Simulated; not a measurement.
CHF, SMILES `[CH]F` (charge 0, multiplicity 3).

Cartesian coordinates (Å):
```xyz
3

C     -0.1017     0.3795     0.0000
F      1.0967    -0.1366     0.0000
H     -0.9951    -0.2429     0.0000
```
Charge 0, spin multiplicity 3.

Problem. For this triplet (the ground state of CHF is the singlet), give the CASSCF energy and the corrected energy for the program with frozen-core SC-NEVPT2@CASSCF(2e,2o)/cc-pVTZ // PBE0-D3(BJ)/def2-TZVP.

Solution. 
```json
{
 "CASSCF energy": "-137.8169 Ha",
 "corrected_energy": "-138.1795 Ha"
}
```
